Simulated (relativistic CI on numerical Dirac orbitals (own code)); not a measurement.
Calculated at this level of theory: Dirac-Coulomb-Breit CI, orbitals from a KLI potential per configuration, QED by a radiative potential, unscaled Slater integrals (own radial code, finite nucleus).

The strongest absorption lines from the ground level of an ion, among the configurations computed and to levels below about 49400 eV (vacuum wavelength in Å, gf): 0.3139 (0.2), 0.3870 (0.088), 0.3871 (0.098), 0.3906 (0.8), 0.4247 (0.12), 0.4264 (0.37), 1.1952 (0.39), 1.1958 (0.75).

Which ion is it?
A. Mt CV
B. Fm XCVI
C. Pa LXXXVII
D. Og CXIV

A. Mt CV has 5 electrons and the ground level 2s²2p ²P°1/2; the strongest line goes to 2s²3d ²D3/2. The pattern of lines fixes the number of electrons, and along that sequence the line energies rise steadily with the charge (about as its square where n changes within one kind of shell, about linearly where n is kept but much faster in heavy ions where fine structure, which grows about as Z⁴, sets the gap, and irregularly where shells cross), which fixes Z. Configurations outside the model, such as inner-shell arrays, can give stronger lines. At this charge energies of transitions that change n are usually good to better than 1 %, and those within a shell (Δn = 0) to a few per cent.

LS names give the leading component of a level, which can be under half, so a name can repeat, a term be missing and a line seem to break the LS rules.

Time and hardware: the run behind this needed 0.64 s of wall time on one thread (processor not recorded).
